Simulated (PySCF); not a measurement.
Ranking problems on computed properties.

All species are isolated and taken at one optimised geometry, non-relativistic unless stated; the electronic structure was computed with PySCF and density fitting.

Dipoles, sizes and rotational constants follow the conformer. The torsions of the flexible species, by atom-mapped SMILES:
- `[CH3:1][C:2](=[O:3])[C:4]#[C:5][Si@H:6]([PH2:7])[SiH2:8][PH2:9]`: C5–Si6–Si8–P9 66°, H–P7–Si6–C5 -82°, H–P7–Si6–C5 -174°, H–P9–Si8–Si6 -62°, H–P9–Si8–Si6 -155°
- `[CH2:1]=[N:2][Si@H:3]([CH3:4])[C:5]([CH3:6])([CH3:7])[CH3:8]`: C1–N2–Si3–C4 -125°, N2–Si3–C5–C6 -63°
- `[CH2:1]=[CH:2][N:3]([CH2:4][SiH3:5])[CH:6]([CH3:7])[CH3:8]`: C1–C2–N3–C4 5°, C2–N3–C4–Si5 80°, C2–N3–C6–C7 69°
- `[CH3:1][CH2:2][CH2:3][CH2:4][SiH2:5][C@H:6]([F:7])[Cl:8]`: C1–C2–C3–C4 61°, C2–C3–C4–Si5 56°, C3–C4–Si5–C6 167°, C4–Si5–C6–F7 58°
- `[CH3:1][CH2:2][O:3][Si:4]1([OH:5])[S:6][CH:7]=[CH:8][S:9]1`: C1–C2–O3–Si4 68°, C2–O3–Si4–O5 27°, H–O5–Si4–O3 177°
- `[CH2:1]=[CH:2][C@:3]([CH3:4])([NH:5][CH3:6])[SiH2:7][CH3:8]`: C1–C2–C3–C4 -20°, C2–C3–N5–C6 62°, C2–C3–Si7–C8 57°
- `[CH3:1][CH2:2][CH:3]([CH2:4][CH3:5])[O:6][SiH2:7]`: C1–C2–C3–C4 -175°, C2–C3–C4–C5 70°, C2–C3–O6–Si7 -137°
- `[CH3:1]/[C:2]([F:3])=[C:4](\[SiH3:5])[CH2:6][F:7]`: C2–C4–C6–F7 -146°
- `[CH3:1][CH:2][O:3][SiH2:4][CH2:5][CH2:6][CH3:7]`: C1–C2–O3–Si4 168°, C2–O3–Si4–C5 177°, O3–Si4–C5–C6 178°, Si4–C5–C6–C7 178°
- `[O:1]=[C:2](/[CH:3]=[C:4]\[Cl:5])[CH2:6][O:7][CH2:8][F:9]`: O1–C2–C3–C4 180°, O1–C2–C6–O7 -4°, C2–C6–O7–C8 72°, C6–O7–C8–F9 68°
- `[F:1]/[C:2]=[CH:3]\[CH2:4][O:5][SiH3:6]`: C2–C3–C4–O5 -126°, C3–C4–O5–Si6 174°

Problem. Rank by dipole moment, lowest first (PBE0/pcSseg-1 at GFN2-xTB geometries).
A. `C=N[Si@H](C)C(C)(C)C`
B. `CCCC[SiH2][C@H](F)Cl`
C. `C=C[C@](C)(NC)[SiH2]C`
D. `CC(C#C[Si@@H]([SiH2]P)P)=O`
E. `C=CN(C[SiH3])C(C)C`
F. `CCO[Si]1(O)SC=CS1`

Solution. C (0.78 D), A (0.98 D), F (1.45 D), E (1.79 D), D (2.05 D), B (2.21 D).

Problem. Rank by smallest rotational constant, highest first (GFN2-xTB).
A. `C[CH]O[SiH2]CCC` (C5H13OSi) [radical]
B. `C/C(F)=C(\[SiH3])CF` (C4H8F2Si)
C. `CC(=O)C#C[Si@H](P)[SiH2]P` (C4H10OP2Si2)
D. `FCl` (ClF)
E. `O=C(/C=[C]\Cl)COCF` (C5H5ClFO2) [radical]
F. `CCC(CC)O[SiH2]` (C5H13OSi) [radical]
G. `C=C[C@](C)(NC)[SiH2]C` (C6H15NSi)

Solution. D (14.517 GHz), G (1.121 GHz), B (1.046 GHz), F (0.996 GHz), A (0.667 GHz), E (0.603 GHz), C (0.339 GHz).

Problem. Give the two extremes of that set in cm⁻¹.

Solution. `CC(=O)C#C[Si@H](P)[SiH2]P`: 0.0113 cm⁻¹; `FCl` (chlorine monofluoride): 0.4842 cm⁻¹.

Problem. Rank by HOMO–LUMO gap, lowest first (PBE0/pcSseg-1 at GFN2-xTB geometries).
A. `[C@H](F)([SiH2]CCCC)Cl`
B. `C=CN(C[SiH3])C(C)C`
C. `C=C[C@](C)(NC)[SiH2]C`
D. `CC(=O)C#C[Si@H](P)[SiH2]P`

Solution. D (5.54 eV), B (6.19 eV), C (6.46 eV), A (8.36 eV).

Problem. Rank by isotropic g value, lowest first (unrestricted B3LYP/pcH-1, mean-field spin–orbit at GFN2-xTB geometries).
A. `CCC(CC)O[SiH2]` [radical]
B. `C(OCC(=O)/C=[C]\Cl)F` [radical]
C. `F/[C]=C\CO[SiH3]` [radical]
D. `CCC[SiH2]O[CH]C` [radical]

Solution. A (2.00258), C (2.00282), D (2.00311), B (2.00408).

Problem. Rank by HOMO energy, highest first (PBE0/pcSseg-1 at GFN2-xTB geometries).
A. `C=N[Si@H](C)C(C)(C)C`
B. `C=CN(C[SiH3])C(C)C`
C. `CCCC[SiH2][C@H](F)Cl`
D. `CC(=O)C#C[Si@H](P)[SiH2]P`
E. `C=C[C@](C)(NC)[SiH2]C`

Solution. B (-5.35 eV), E (-6.29 eV), A (-6.84 eV), D (-7.57 eV), C (-8.09 eV).

Problem. By how much do the two ends of that ranking differ?

Solution. By 2.74 eV, between `C=CN(C[SiH3])C(C)C` and `CCCC[SiH2][C@H](F)Cl`.

Time and hardware: 12 timed runs behind this (inputs of 2 to 23 atoms) needed 1.2 s to 2 min of wall time each (median 66 s), on one thread of various Arm Neoverse processors (where recorded). Some hosts were shared with other jobs.
